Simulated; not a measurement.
Values are calculated unless marked as measured or tabulated.
The radium ion Ra3+, 85 electrons, occupied as [Hg] 6p5 (the NIST ground configuration).

Level of theory: Dirac Kohn-Sham, PBEsol, spin-unpolarised, spherical densities, finite nucleus; open shells fill j = l - 1/2 first; Fermi nuclear charge, rms radius 5.7211 fm (a radial shooting solver on a logarithmic mesh with Libxc functionals).

Energy parts (Ry):
part                        energy
total                  -50061.2557
kinetic                 59894.3019
electron-nucleus      -127832.9291
Hartree                 18746.2230
exchange-correlation     -868.8515

Orbitals (lengths in bohr, moments of r in powers of bohr; r(max) is where P^2 peaks):
1s1/2: occ. 2; eigenvalue (Ry) -7635.822; r(max) 0.008787; <1/r> 113.4
2s1/2: occ. 2; eigenvalue (Ry) -1403.473; r(max) 0.05192; <1/r> 28.41
2p1/2: occ. 2; eigenvalue (Ry) -1352.549; r(max) 0.03743; <1/r> 28.38
2p3/2: occ. 4; eigenvalue (Ry) -1126.661; r(max) 0.04586; <1/r> 21.64
3s1/2: occ. 2; eigenvalue (Ry) -349.4074; r(max) 0.1463; <1/r> 10.38
3p1/2: occ. 2; eigenvalue (Ry) -326.0399; r(max) 0.1357; <1/r> 10.30
3p3/2: occ. 4; eigenvalue (Ry) -274.6280; r(max) 0.1525; <1/r> 8.521
3d3/2: occ. 4; eigenvalue (Ry) -236.5861; r(max) 0.1177; <1/r> 8.425
3d5/2: occ. 6; eigenvalue (Ry) -225.9193; r(max) 0.1222; <1/r> 8.051
4s1/2: occ. 2; eigenvalue (Ry) -87.01555; r(max) 0.3266; <1/r> 4.438
4p1/2: occ. 2; eigenvalue (Ry) -76.59521; r(max) 0.3229; <1/r> 4.331
4p3/2: occ. 4; eigenvalue (Ry) -63.49944; r(max) 0.3562; <1/r> 3.718
4d3/2: occ. 4; eigenvalue (Ry) -46.61256; r(max) 0.3450; <1/r> 3.533
4d5/2: occ. 6; eigenvalue (Ry) -44.17910; r(max) 0.3548; <1/r> 3.402
4f5/2: occ. 6; eigenvalue (Ry) -22.06708; r(max) 0.3058; <1/r> 3.112
4f7/2: occ. 8; eigenvalue (Ry) -21.46196; r(max) 0.3101; <1/r> 3.063
5s1/2: occ. 2; eigenvalue (Ry) -19.49683; r(max) 0.6898; <1/r> 1.928
5p1/2: occ. 2; eigenvalue (Ry) -15.61085; r(max) 0.7139; <1/r> 1.815
5p3/2: occ. 4; eigenvalue (Ry) -12.72852; r(max) 0.7866; <1/r> 1.591
5d3/2: occ. 4; eigenvalue (Ry) -7.07081; r(max) 0.8676; <1/r> 1.354
5d5/2: occ. 6; eigenvalue (Ry) -6.66059; r(max) 0.8928; <1/r> 1.306
5f5/2: occ. 0; eigenvalue (Ry) -1.35942; r(max) 1.351; <1/r> 0.7064
5f7/2: occ. 0; eigenvalue (Ry) -1.33116; r(max) 1.383; <1/r> 0.6899
6s1/2: occ. 2; eigenvalue (Ry) -4.26146; r(max) 1.512; <1/r> 0.7981
6p1/2: occ. 2; eigenvalue (Ry) -3.19690; r(max) 1.667; <1/r> 0.7042
6p3/2: occ. 3; eigenvalue (Ry) -2.73705; r(max) 1.857; <1/r> 0.6228
7s1/2: occ. 0; eigenvalue (Ry) -1.43343; r(max) 3.380; <1/r> 0.3580

The highest occupied level is 6p3/2 at -37.240 eV. The electron density at the nucleus is 4.428e+06 e/bohr^3.

Run time: the calculation behind this took 0.14 s on one thread (processor not recorded).
